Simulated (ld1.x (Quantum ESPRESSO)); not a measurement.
H (Z = 1) ultrasoft: all-electron and pseudo phase curves

| Item | Value |
| --- | --- |
| Element | H |
| Generator | ld1.x (Quantum ESPRESSO) 7.5 |
| Type | ultrasoft |
| Functional | PBE |
| Relativity | scalar-relativistic |
| Frozen core | none |
| Valence charge | 1 |
| Reference configuration | 1s1 |
| Partial waves | 1s (bound): rcut 0.95, rcutus 1.15 bohr; 1s channel at 0.65 Ry: rcut 0.95, rcutus 1.15 bohr; 2p channel at 0.35 Ry: rcut 1.00, rcutus 1.20 bohr; 2p channel at 2.95 Ry: rcut 1.00, rcutus 1.20 bohr |
| Local potential | all-electron potential smoothed inside 0.85 bohr (lloc = -1) |
| Core correction | none |
| Augmentation charge | PSQ, radius 0.80 bohr |

The phase is arctan(r·u′/u) with u = r·R(r), unwrapped; energies in Ry, scanned from -2 to 5 Ry. A pole is an energy at which the radial function vanishes at the test radius. The pseudo phase is shifted by a multiple of π to meet the all-electron one at the reference energy, and phase errors are pseudo minus all-electron; the curves can meet again beyond the range given. Levels narrower than the energy grid can be missing from the lists of poles.

```
channel  radius (bohr)  reference energy (Ry)  poles, all-electron  poles, pseudo  unbroken range about the reference energy with phases within 0.05 rad  phase error 1 Ry above the reference energy (rad)
      s           1.29                  -0.48                 2.48           2.48                                                        the whole range                                             +0.000
      p           1.29                   0.35                 none           none                                                        the whole range                                             +0.000
```

Phases in the s channel:

```tsv
E (Ry)	all-electron	pseudo
-2.00	0.821	0.821
-1.52	0.639	0.639
-1.04	0.336	0.336
-0.56	-0.135	-0.135
-0.08	-0.651	-0.651
0.40	-1.019	-1.019
0.88	-1.242	-1.242
1.36	-1.383	-1.383
1.84	-1.479	-1.479
2.32	-1.551	-1.550
2.80	-1.607	-1.607
3.28	-1.656	-1.656
3.76	-1.700	-1.699
4.24	-1.741	-1.740
4.72	-1.782	-1.781
```

Run time: the run behind this needed 0.38 s (wall time) on one thread (processor not recorded).
